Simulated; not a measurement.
Reactions of C2H8B2O (`CBCBO`).

Isolated molecules relaxed with PBE0-D4/def2-TZVP; ΔE leaves out vibrations. CCSD(T)/CBS adds triple-zeta CCSD(T) − MP2 to the extrapolated MP2 energy (def2 sets, frozen cores). This one scheme is used for every species. Functionals use def2-TZVPP. Open shells (•) are unrestricted, without spin–orbit coupling. For Se, Ti outer-core shells are correlated without core-valence functions, which leaves a few kJ/mol of doubt a bond. Scalar relativity is left out up to krypton. Each species was taken in one conformer, which may not be the lowest.

```tsv
reaction	CCSD/CBS(def2) (kcal/mol)	HF/CBS(def2) (kcal/mol)	PBE-D4 (kcal/mol)	CCSD(T)/CBS(def2) (kcal/mol)
`CBCBO` + `[OH][Ti]([SH])([Cl])[Cl]` → `C[O][Ti]([SH])([Cl])[Cl]` + `BCBO`	19.9	16.6	19.8	19.4
`CBCBO` + `CCO` → `CCOBO` + `CBC`	-30.0	-33.8	-28.3	-29.6
`CBCBO` + BH₃ → `BBC` + `CBO`	4.4	4.3	1.6	4.8
`CBCBO` + `CCC` → `CBC(C)C` + `CBO`	4.8	5.5	5.4	4.8
`CBCBO` → `[BH]O`• + `[CH2]BC`•	100.0	71.6	100.4	102.5
`CBCBO` + `OC=[Se]` → `CBOC=[Se]` + `CBO`	-26.9	-28.9	-24.3	-26.8
`CBCBO` + `O[Si](F)(Cl)Cl` → `CO[Si](F)(Cl)Cl` + `BCBO`	24.8	21.0	25.3	25.0
```

Largest T1 diagnostic: 0.026, for `[OH][Ti]([SH])([Cl])[Cl]`, so its coupled-cluster energy is less sure.

Wall times of runs on species here: PBE0-D4/def2-TZVP vibrational analysis (14 runs), 3.5 s to 4.8 min each. They ran on 2 to 4 threads of Arm Neoverse V1 or Arm Neoverse V2 (where recorded), plus one NVIDIA H100 GPU for one of the runs. Some shared hosts and GPUs; development build.
